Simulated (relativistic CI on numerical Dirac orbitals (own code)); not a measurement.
# Inner-shell lines of Mo¹⁶⁺

Calculated at this level of theory: Dirac-Coulomb-Breit CI, orbitals from a KLI potential per configuration, a model potential for QED, unscaled Slater integrals (own radial code, finite nucleus).

Configuration list (outside the closed core 1s2 2s2 3s2 3p6): 2p6 3d8, 2p5 3d9, 2p5 3d8 4s, 2p5 3d8 4d. Levels of other configurations are missing.

The table holds the strongest lines. The upper levels have an inner-shell vacancy. Auger decay, open to those above the ionisation limit, is not computed, and radiative decays to configurations outside the model are missing too. Absolute energies can be off by a few tenths of a per cent, so close lines can change order. LS names give the leading component, which can be well under half, for lower levels too. Brackets number the levels in order of energy.

```tsv
E (eV)	Upper	Lower	A (s⁻¹)	gA (s⁻¹)
2313.49	2p5 3d9 1D°_2 [11]	2p6 3d8 3P_2 [4]	1.98e+13	9.90e+13
2316.31	2p5 3d9 3D°_2 [13]	2p6 3d8 1D_2 [7]	2.12e+13	1.06e+14
2316.65	2p5 3d9 1D°_2 [11]	2p6 3d8 3F_2 [3]	3.81e+13	1.91e+14
2318.49	2p5 3d9 3F°_4 [10]	2p6 3d8 3F_4 [1]	3.68e+13	3.31e+14
2320.58	2p5 3d9 1F°_3 [17]	2p6 3d8 1G_4 [8]	8.64e+13	6.05e+14
2321.53	2p5 3d9 3P°_1 [14]	2p6 3d8 3P_2 [4]	4.97e+13	1.49e+14
2323.26	2p5 3d9 3D°_3 [12]	2p6 3d8 3F_4 [1]	8.79e+13	6.15e+14
2323.56	2p5 3d9 3D°_2 [13]	2p6 3d8 3F_3 [2]	7.13e+13	3.56e+14
2327.31	2p5 3d9 1P°_1 [16]	2p6 3d8 3F_2 [3]	7.97e+13	2.39e+14
2328.26	2p5 3d9 1F°_3 [17]	2p6 3d8 3F_3 [2]	1.69e+13	1.18e+14
2417.83	2p5 3d9 3F°_2 [18]	2p6 3d8 1D_2 [7]	2.81e+13	1.40e+14
2419.52	2p5 3d9 3P°_2 [19]	2p6 3d8 3P_1 [6]	3.14e+13	1.57e+14
2419.82	2p5 3d9 1F°_3 [20]	2p6 3d8 1G_4 [8]	6.99e+13	4.89e+14
2425.91	2p5 3d9 3P°_2 [19]	2p6 3d8 3F_3 [2]	3.22e+13	1.61e+14
2426.14	2p5 3d9 3D°_1 [21]	2p6 3d8 1D_2 [7]	5.24e+13	1.57e+14
2427.51	2p5 3d9 1F°_3 [20]	2p6 3d8 3F_3 [2]	2.58e+13	1.81e+14
2673.66	2p5 3d8 4d 3G°_3 [213]	2p6 3d8 3F_2 [3]	1.55e+13	1.08e+14
2677.16	2p5 3d8 4d 1H°_5 [303]	2p6 3d8 1G_4 [8]	1.21e+13	1.33e+14
2777.33	2p5 3d8 4d 3G°_5 [400]	2p6 3d8 3F_4 [1]	9.27e+12	1.02e+14
2778.21	2p5 3d8 4d 1H°_5 [475]	2p6 3d8 1G_4 [8]	1.09e+13	1.20e+14
```

The run behind this took 1.8 s (wall time) on one thread (processor not recorded).
